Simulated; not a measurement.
Compare A (`C/C=[CH]/[GeH3]`) with its isomer B (`C=[C](C)[GeH3]`).

Computed with an electronic-structure code on PBE0-D4/def2-TZVP structures; ΔE is electronic, products minus reactants. CCSD(T)/CBS adds triple-zeta CCSD(T) − MP2 to the extrapolated MP2 energy (def2 sets, frozen cores). DFT in def2-TZVPP. B3LYP here is the variant with VWN-RPA as its local correlation; programs differ in this. For Ge outer-core shells are correlated without core-valence functions, which leaves a few kJ/mol of doubt a bond. Scalar relativity is left out up to krypton.

Question: Which is lower in electronic energy at CCSD(T)/CBS, and by how much? (Best estimate.)

Answer: the program gave: A, by 2.4 kJ/mol.

Question: Give E(B) − E(A) in kJ/mol with B3LYP, CCSD/def2-TZVPP, CCSD(T)/def2-TZVPP, r2SCAN-D4, MP2/def2-TZVPP, CCSD(T)/def2-SVP, PBE0-D4. (An estimate is asked.)

Answer: the program gave: B3LYP 6.2, CCSD/def2-TZVPP 3.6, CCSD(T)/def2-TZVPP 2.8, r2SCAN-D4 4.0, MP2/def2-TZVPP 1.7, CCSD(T)/def2-SVP 3.6, PBE0-D4 4.1. None reverses the order clearly.

Question: Does the order hold for the free energy at 298.15 K (harmonic terms from PBE0-D4)? (Estimate.)

Answer: Computed: Yes: G(B) − G(A) = +2.5 kJ/mol.

Largest T1 diagnostic: 0.011.

In def2-TZVPP, CCSD(T) changes the Hartree–Fock value by −5.4 kJ/mol (the triples alone add −0.8 kJ/mol) and MP2 changes it by −6.5 kJ/mol. The D4 term adds −3.0 kJ/mol with B3LYP and −1.6 kJ/mol with PBE0; it sums over pairs of atoms, weighted by their polarisabilities, and B3LYP, whose exchange is more repulsive, gets the larger term.

Wall times of runs on species here (12 atoms): PBE0-D4/def2-TZVPP single point (2 runs), 2.5 to 4.1 s each; CCSD(T)/def2-SVP single point (2 runs), 6 to 8 s each; PBE0-D4/def2-TZVP relaxation (2 runs), 20 to 27 s each; CCSD(T)/def2-TZVPP single point (2 runs), 2 to 3.6 min each. They ran on 4 threads of AMD EPYC 7B13 or Arm Neoverse V1. The hosts were shared, and the program was a development build.
